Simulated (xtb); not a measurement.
xtb input (GFN-FF):

```bash
xtb mol.xyz --gfnff --opt tight --chrg 1 --uhf 0
```
mol.xyz:
```
2

Sr    -0.00000000    -0.00000000    -0.38660307
F      0.00000000     0.00000000     1.63232406
```

End of the output:

```
         :::::::::::::::::::::::::::::::::::::::::::::::::::::
         ::                     SUMMARY                     ::
         :::::::::::::::::::::::::::::::::::::::::::::::::::::
         :: total energy               1.406953071763 Eh    ::
         :: gradient norm              0.000172334601 Eh/a0 ::
         ::.................................................::
         :: bond energy               -0.060241306170 Eh    ::
         :: angle energy               0.000000000000 Eh    ::
         :: torsion energy             0.000000000000 Eh    ::
         :: repulsion energy           0.000043920764 Eh    ::
         :: electrostat energy         1.467390383737 Eh    ::
         :: dispersion energy         -0.000239926569 Eh    ::
         :: HB energy                  0.000000000000 Eh    ::
         :: XB energy                  0.000000000000 Eh    ::
         :: bonded atm energy          0.000000000000 Eh    ::
         :: external energy            0.000000000000 Eh    ::
         :: add. restraining           0.000000000000 Eh    ::
         :: total charge               1.000000000000 e     ::
         :::::::::::::::::::::::::::::::::::::::::::::::::::::

           -------------------------------------------------
          |                Property Printout                |
           -------------------------------------------------

molecular dipole:
                 x           y           z       tot (Debye)
 q only:        0.000       0.000       1.291       3.281
           -------------------------------------------------
          |                Geometry Summary                 |
           -------------------------------------------------

      molecular mass/u    :      106.6150476
   center of mass at/Å    :        0.0000000       0.0000000      -0.1634141
  moments of inertia/u·Å² :        0.0000000E+00   0.9320765E+02   0.9320765E+02
rotational constants/cm⁻¹ :             Infinity   0.1808610E+00   0.1808610E+00

optimized geometry written to: xtbopt.xyz

           -------------------------------------------------
          | TOTAL ENERGY                1.406953071763 Eh   |
          | GRADIENT NORM               0.000172334601 Eh/α |
           -------------------------------------------------
########################################################################
[WARNING] Runtime exception occurred
-1- gfnff_setup: Could not read topology file.
########################################################################

------------------------------------------------------------------------
------------------------------------------------------------------------
 total:
 SCF:
 ANC optimizer:
```
